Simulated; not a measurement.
**Molecular dynamics of CH$_{9}$FOSi$_{3}$**

Input:

```yaml
crystal:
  periodic: [false, false, false]
  atoms:
    - { symbol: F, position_ang: [-2.003229, -0.56029, 0.678578] }
    - { symbol: C, position_ang: [-1.58952, -1.051792, -0.620326] }
    - { symbol: Si, position_ang: [0.285776, -0.649232, -0.772898] }
    - { symbol: Si, position_ang: [1.337967, -1.468464, 1.170579] }
    - { symbol: O, position_ang: [0.450965, 1.039606, -0.905041] }
    - { symbol: Si, position_ang: [0.077344, 2.552207, -0.208177] }
    - { symbol: H, position_ang: [-2.19078, -0.534536, -1.374487] }
    - { symbol: H, position_ang: [-1.802178, -2.125119, -0.658132] }
    - { symbol: H, position_ang: [0.81179, -1.266746, -2.041816] }
    - { symbol: H, position_ang: [0.888012, -2.886909, 1.400261] }
    - { symbol: H, position_ang: [0.955238, -0.64134, 2.36288] }
    - { symbol: H, position_ang: [2.835218, -1.462041, 1.027603] }
    - { symbol: H, position_ang: [0.326166, 2.522374, 1.277083] }
    - { symbol: H, position_ang: [-1.365313, 2.899529, -0.458288] }
    - { symbol: H, position_ang: [0.960842, 3.581953, -0.848319] }
basis:
  gaussian: { orbitals: "6-31G" }
hamiltonian:
  xc: pbe0
  dispersion: d4
md:
  timestep: 0.25
  n_steps: 87
  ensemble: nvt_nose_hoover
  temperature: 700.0
  initial_velocities: maxwell_boltzmann
  seed: 150537
  nose_hoover: { tau: 50.0, chain_length: 3 }
```

Command:

```bash
$ dft run input.yaml --threads 1 --pin off --max-ram 2048MiB --backend cpu --events-out ev --progress --plain --runs-dir out
```

It starts from a relaxed structure.

Output, in part (one step line in 2, the closing report, with atoms numbered from 0):

```
md step     0: t =     0.00 fs  T =   700.0 K  F+E_penalty+E_count = -29560.01726125 eV  E_kin = 1.176266 eV  conserved = -29558.84099526 eV  (26 SCF iters)
md step     2: t =     0.50 fs  T =   685.1 K  F+E_penalty+E_count = -29559.99208825 eV  E_kin = 1.151179 eV  conserved = -29558.84090973 eV  (25 SCF iters)
md step     4: t =     1.00 fs  T =   643.2 K  F+E_penalty+E_count = -29559.92146091 eV  E_kin = 1.080787 eV  conserved = -29558.84067986 eV  (24 SCF iters)
md step     6: t =     1.50 fs  T =   582.8 K  F+E_penalty+E_count = -29559.81968555 eV  E_kin = 0.979347 eV  conserved = -29558.84036799 eV  (25 SCF iters)
md step     8: t =     2.00 fs  T =   515.5 K  F+E_penalty+E_count = -29559.70618592 eV  E_kin = 0.866207 eV  conserved = -29558.84005876 eV  (24 SCF iters)
md step    10: t =     2.50 fs  T =   452.7 K  F+E_penalty+E_count = -29559.60032234 eV  E_kin = 0.760661 eV  conserved = -29558.83982846 eV  (24 SCF iters)
md step    12: t =     3.00 fs  T =   403.0 K  F+E_penalty+E_count = -29559.51663531 eV  E_kin = 0.677210 eV  conserved = -29558.83972096 eV  (24 SCF iters)
md step    14: t =     3.50 fs  T =   370.6 K  F+E_penalty+E_count = -29559.46203914 eV  E_kin = 0.622763 eV  conserved = -29558.83974135 eV  (24 SCF iters)
md step    16: t =     4.00 fs  T =   354.8 K  F+E_penalty+E_count = -29559.43546155 eV  E_kin = 0.596281 eV  conserved = -29558.83986256 eV  (24 SCF iters)
md step    18: t =     4.50 fs  T =   351.3 K  F+E_penalty+E_count = -29559.42942846 eV  E_kin = 0.590340 eV  conserved = -29558.84004118 eV  (24 SCF iters)
md step    20: t =     5.00 fs  T =   353.4 K  F+E_penalty+E_count = -29559.43277132 eV  E_kin = 0.593825 eV  conserved = -29558.84022809 eV  (24 SCF iters)
md step    22: t =     5.50 fs  T =   354.2 K  F+E_penalty+E_count = -29559.43383005 eV  E_kin = 0.595130 eV  conserved = -29558.84037126 eV  (24 SCF iters)
md step    24: t =     6.00 fs  T =   348.4 K  F+E_penalty+E_count = -29559.42372290 eV  E_kin = 0.585415 eV  conserved = -29558.84042560 eV  (25 SCF iters)
md step    26: t =     6.50 fs  T =   334.1 K  F+E_penalty+E_count = -29559.39914541 eV  E_kin = 0.561389 eV  conserved = -29558.84036587 eV  (24 SCF iters)
md step    28: t =     7.00 fs  T =   313.5 K  F+E_penalty+E_count = -29559.36380563 eV  E_kin = 0.526731 eV  conserved = -29558.84020748 eV  (23 SCF iters)
md step    30: t =     7.50 fs  T =   292.2 K  F+E_penalty+E_count = -29559.32731105 eV  E_kin = 0.490972 eV  conserved = -29558.84001807 eV  (24 SCF iters)
md step    32: t =     8.00 fs  T =   276.9 K  F+E_penalty+E_count = -29559.30097377 eV  E_kin = 0.465327 eV  conserved = -29558.83989461 eV  (24 SCF iters)
md step    34: t =     8.50 fs  T =   272.0 K  F+E_penalty+E_count = -29559.29204722 eV  E_kin = 0.456998 eV  conserved = -29558.83990204 eV  (24 SCF iters)
md step    36: t =     9.00 fs  T =   277.0 K  F+E_penalty+E_count = -29559.29991504 eV  E_kin = 0.465407 eV  conserved = -29558.84002335 eV  (24 SCF iters)
md step    38: t =     9.50 fs  T =   287.5 K  F+E_penalty+E_count = -29559.31705369 eV  E_kin = 0.483136 eV  conserved = -29558.84017457 eV  (24 SCF iters)
md step    40: t =    10.00 fs  T =   298.1 K  F+E_penalty+E_count = -29559.33404378 eV  E_kin = 0.500867 eV  conserved = -29558.84026274 eV  (24 SCF iters)
md step    42: t =    10.50 fs  T =   305.2 K  F+E_penalty+E_count = -29559.34504662 eV  E_kin = 0.512801 eV  conserved = -29558.84024519 eV  (25 SCF iters)
md step    44: t =    11.00 fs  T =   309.1 K  F+E_penalty+E_count = -29559.35048513 eV  E_kin = 0.519334 eV  conserved = -29558.84014114 eV  (25 SCF iters)
md step    46: t =    11.50 fs  T =   313.1 K  F+E_penalty+E_count = -29559.35605478 eV  E_kin = 0.526097 eV  conserved = -29558.84001112 eV  (25 SCF iters)
md step    48: t =    12.00 fs  T =   321.6 K  F+E_penalty+E_count = -29559.36919390 eV  E_kin = 0.540468 eV  conserved = -29558.83992287 eV  (26 SCF iters)
md step    50: t =    12.50 fs  T =   337.8 K  F+E_penalty+E_count = -29559.39503207 eV  E_kin = 0.567561 eV  conserved = -29558.83991962 eV  (25 SCF iters)
md step    52: t =    13.00 fs  T =   361.6 K  F+E_penalty+E_count = -29559.43377056 eV  E_kin = 0.607608 eV  conserved = -29558.84000191 eV  (25 SCF iters)
md step    54: t =    13.50 fs  T =   390.3 K  F+E_penalty+E_count = -29559.48050984 eV  E_kin = 0.655773 eV  conserved = -29558.84013801 eV  (25 SCF iters)
md step    56: t =    14.00 fs  T =   418.9 K  F+E_penalty+E_count = -29559.52707294 eV  E_kin = 0.703934 eV  conserved = -29558.84028558 eV  (25 SCF iters)
md step    58: t =    14.50 fs  T =   442.2 K  F+E_penalty+E_count = -29559.56446215 eV  E_kin = 0.743116 eV  conserved = -29558.84041447 eV  (25 SCF iters)
md step    60: t =    15.00 fs  T =   455.5 K  F+E_penalty+E_count = -29559.58479568 eV  E_kin = 0.765422 eV  conserved = -29558.84050702 eV  (25 SCF iters)
md step    62: t =    15.50 fs  T =   455.4 K  F+E_penalty+E_count = -29559.58250193 eV  E_kin = 0.765238 eV  conserved = -29558.84055185 eV  (25 SCF iters)
md step    64: t =    16.00 fs  T =   440.5 K  F+E_penalty+E_count = -29559.55520779 eV  E_kin = 0.740141 eV  conserved = -29558.84053193 eV  (25 SCF iters)
md step    66: t =    16.50 fs  T =   411.8 K  F+E_penalty+E_count = -29559.50479463 eV  E_kin = 0.691961 eV  conserved = -29558.84042794 eV  (25 SCF iters)
md step    68: t =    17.00 fs  T =   373.7 K  F+E_penalty+E_count = -29559.43853010 eV  E_kin = 0.627915 eV  conserved = -29558.84022953 eV  (25 SCF iters)
md step    70: t =    17.50 fs  T =   333.8 K  F+E_penalty+E_count = -29559.36944614 eV  E_kin = 0.560977 eV  conserved = -29558.83996062 eV  (25 SCF iters)
md step    72: t =    18.00 fs  T =   302.4 K  F+E_penalty+E_count = -29559.31462805 eV  E_kin = 0.508169 eV  conserved = -29558.83969425 eV  (24 SCF iters)
md step    74: t =    18.50 fs  T =   289.2 K  F+E_penalty+E_count = -29559.29058097 eV  E_kin = 0.485955 eV  conserved = -29558.83954072 eV  (24 SCF iters)
md step    76: t =    19.00 fs  T =   299.8 K  F+E_penalty+E_count = -29559.30668300 eV  E_kin = 0.503743 eV  conserved = -29558.83958684 eV  (24 SCF iters)
md step    78: t =    19.50 fs  T =   332.5 K  F+E_penalty+E_count = -29559.36005777 eV  E_kin = 0.558797 eV  conserved = -29558.83983614 eV  (24 SCF iters)
md step    80: t =    20.00 fs  T =   378.6 K  F+E_penalty+E_count = -29559.43550570 eV  E_kin = 0.636132 eV  conserved = -29558.84019051 eV  (25 SCF iters)
md step    82: t =    20.50 fs  T =   425.0 K  F+E_penalty+E_count = -29559.51129940 eV  E_kin = 0.714217 eV  conserved = -29558.84050653 eV  (25 SCF iters)
md step    84: t =    21.00 fs  T =   460.3 K  F+E_penalty+E_count = -29559.56778031 eV  E_kin = 0.773477 eV  conserved = -29558.84066916 eV  (25 SCF iters)
md step    86: t =    21.50 fs  T =   478.0 K  F+E_penalty+E_count = -29559.59427720 eV  E_kin = 0.803179 eV  conserved = -29558.84064445 eV  (24 SCF iters)
md step    87: t =    21.75 fs  T =   480.1 K  F+E_penalty+E_count = -29559.59606279 eV  E_kin = 0.806676 eV  conserved = -29558.84057470 eV  (27 SCF iters)
Total energy: -29559.59609738 eV, -1086.2951203650 hartree
Atom 0 at    -1.948756    -0.498956     0.674463 Å, force    -0.022387    -0.797759    -0.278427 eV/Å
Atom 1 at    -1.581239    -1.045168    -0.614220 Å, force     1.498463     2.625433    -1.258239 eV/Å
Atom 2 at     0.351682    -0.682059    -0.805115 Å, force    -0.754255     0.452417     0.796617 eV/Å
Atom 3 at     1.325363    -1.488607     1.173657 Å, force    -0.316716    -0.451100    -0.107655 eV/Å
Atom 4 at     0.352788     1.020973    -0.816295 Å, force     0.338839    -0.372412    -0.330048 eV/Å
Atom 5 at     0.038096     2.560512    -0.219676 Å, force     0.533010     1.054897     0.250547 eV/Å
Atom 6 at    -2.052182    -0.389312    -1.382359 Å, force    -0.034835    -0.475010     0.486760 eV/Å
Atom 7 at    -1.789251    -2.054193    -0.830865 Å, force    -0.917906    -1.502199     0.594294 eV/Å
Atom 8 at     0.973578    -1.315270    -2.037906 Å, force    -0.190134     0.256533     0.051492 eV/Å
Atom 9 at     0.389759    -2.659062     1.474834 Å, force     0.534638     0.000375     0.010883 eV/Å
Atom 10 at     1.318372    -0.634106     2.390450 Å, force    -0.099259     0.334288     0.035606 eV/Å
Atom 11 at     2.752492    -1.861616     0.895483 Å, force     0.012283    -0.286028     0.091214 eV/Å
Atom 12 at     0.375229     2.814596     1.252986 Å, force     0.037295    -0.425182    -0.317436 eV/Å
Atom 13 at    -1.399460     2.924268    -0.343764 Å, force    -0.308497    -0.041111    -0.183480 eV/Å
Atom 14 at     0.891826     3.567149    -1.003585 Å, force    -0.310538    -0.373141     0.157872 eV/Å
Dipole moment:     0.036319    -0.263789    -0.310187 e Å
```

All steps were run. The conserved energy stayed within 0.097 meV per atom of its start (net change 0.028 meV per atom), so the integration is sound. The mean temperature of the second half is 46 % below the set value. A run of 0.022 ps of so small a system gives no equilibrium averages. Limits of this set-up: no polarisation functions.

The same pairs are bonded in the first frame and the last. Pairs count as bonded within 1.25 times the sum of covalent radii (0.12 Å more for H–H).

Last frame:

```xyz
15
Properties=species:S:1:pos:R:3
F -1.949 -0.499 0.674
C -1.581 -1.045 -0.614
Si 0.352 -0.682 -0.805
Si 1.325 -1.489 1.174
O 0.353 1.021 -0.816
Si 0.038 2.561 -0.220
H -2.052 -0.389 -1.382
H -1.789 -2.054 -0.831
H 0.974 -1.315 -2.038
H 0.390 -2.659 1.475
H 1.318 -0.634 2.390
H 2.752 -1.862 0.895
H 0.375 2.815 1.253
H -1.399 2.924 -0.344
H 0.892 3.567 -1.004
```

Run time: 10 min on 1 thread of Arm Neoverse V1 (shared host), peak memory 0.21 GiB.
